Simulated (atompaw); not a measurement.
# Building the PAW (atompaw) potential for boron (LDA (PW92), scalar-relativistic).

- Element: boron (B)
- Generator: atompaw 4.2.0.5
- Type: PAW
- Functional: LDA (PW92)
- Relativity: scalar-relativistic
- Frozen core: [He]
- Valence charge: 3
- Reference configuration: 2s1 2p0 (charge +2)
- Partial waves: 2s (bound); 2s channel at -0.5 Ry; 2p (bound, empty); 2p channel at -1.3 Ry; 3d channel at -0.1 Ry
- Local potential: bessel scheme, radius 2.05 bohr
- Core correction: smooth core density matched at 2.15 bohr
- Augmentation charge: sinc compensation charge, radius 1.60 bohr; PAW radius 2.20 bohr; waves and projectors: bloechl

All-electron outer shells of the reference configuration (LDA (PW92), scalar-relativistic, ld1.x):

```csv
shell,level (eV),outermost node (bohr),outermost maximum (bohr)
2s,-31.33,0.46,1.37
2p,-25.51,–,1.26
```

Q: Estimate the cutoffs (Ry, on a coarse ladder) from which the occupation-weighted sum of valence levels, in a spherical-Bessel basis at the reference potential, stays within 10 and 1 mRy of its value at 400 Ry.

A: 6 Ry and 8 Ry. The cutoffs count occupied waves only; the empty 2p level needs 12 Ry at the loose tolerance.

Q: What does a ghost test show?

A: No extra level below or beside the all-electron valence levels (s, p, d, f tested).

Q: Is the overlap operator S = 1 + Σ q|β⟩⟨β| positive definite (Bessel basis up to 400 Ry)?

A: Barely: its lowest eigenvalue is 0.028 (p channel).

The atompaw run behind this took 0.59 s (wall time) on one thread (processor not recorded).
